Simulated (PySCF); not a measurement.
# Radial density of Ra⁸⁰⁺ (radium, charge +80)

UHF, [He] 2s2 2p4, high-spin 3P determinant. Calculation: PySCF 2.14, in an uncontracted even-tempered set (17 s from 63 bohr⁻², ratio 2.2; 10 p from 82 bohr⁻², ratio 2.2; 5 d from 320 bohr⁻², ratio 2.4; 5 f from 470 bohr⁻², ratio 2.4; 4 g from 710 bohr⁻², ratio 2.4); no relativity, point nucleus.

| r (bohr) | 4πr²ρ (e/bohr) | 4πr²(ρα − ρβ) |
| --- | --- | --- |
| 0.000294 | 0.4953 | 0.0000 |
| 0.000495 | 1.353 | 0.0000 |
| 0.000832 | 3.607 | 0.0001 |
| 0.00140 | 9.234 | 0.0012 |
| 0.00235 | 22.08 | 0.0095 |
| 0.00396 | 47.09 | 0.0671 |
| 0.00666 | 82.92 | 0.4243 |
| 0.0112 | 106.9 | 2.2893 |
| 0.0188 | 90.43 | 9.4592 |
| 0.0317 | 76.84 | 25.1208 |
| 0.0533 | 95.47 | 31.9172 |
| 0.0897 | 42.44 | 11.7879 |
| 0.151 | 2.232 | 0.5466 |
| 0.254 | 0.004267 | 0.0009 |

A non-relativistic calculation at this Z misses sizeable relativistic shifts. Spin-orbit coupling is strong in this species (close to jj coupling), so the high-spin LS determinant is a model state, not a physical level.
